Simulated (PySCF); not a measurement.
**Ionisation energy of Mt⁹⁶⁺ by level of theory**

Mt⁹⁶⁺ [Ne] 3s2 3p1 (2P) → Mt⁹⁷⁺ [Ne] 3s2 (1S), as a difference of total energies. Calculation: PySCF 2.14, in an even-tempered Gaussian basis (16 s from 41 bohr⁻², ratio 2.5; 13 p from 53 bohr⁻², ratio 2.5; 4 d from 200 bohr⁻², ratio 2.7; 4 f from 290 bohr⁻², ratio 2.7); the spin-free X2C one-electron Hamiltonian (Gaussian nucleus). Correlated levels: outer shells: 1s2 frozen; virtual orbitals above 40 to 60 times the deepest correlated orbital energy dropped. The calculations carry no spin-orbit coupling.

```json
{"method": "UHF", "ionisation energy (eV)": "16270.7"}
{"method": "LDA", "ionisation energy (eV)": "16270.4"}
{"method": "PBE", "ionisation energy (eV)": "16274.6"}
{"method": "PBE0", "ionisation energy (eV)": "16273.9"}
{"method": "r2SCAN", "ionisation energy (eV)": "16274.3"}
{"method": "TPSSh", "ionisation energy (eV)": "16275.1"}
{"method": "BLYP", "ionisation energy (eV)": "16276.6"}
{"method": "MP2 (outer shells)", "ionisation energy (eV)": "16271.6"}
{"method": "SCS-MP2 (outer shells)", "ionisation energy (eV)": "16271.5"}
```

A first-order spin-orbit estimate (lowest level to lowest level, LS coupling) adds 1422.9 eV.

Breit and QED terms and the two-electron picture change are absent.

First order in ζ underestimates the shift of j = l − 1/2 levels at high Z.

For comparison: 18200 ± 400 eV (theoretical estimate listed by NIST; NIST Atomic Spectra Database, ionization energies).
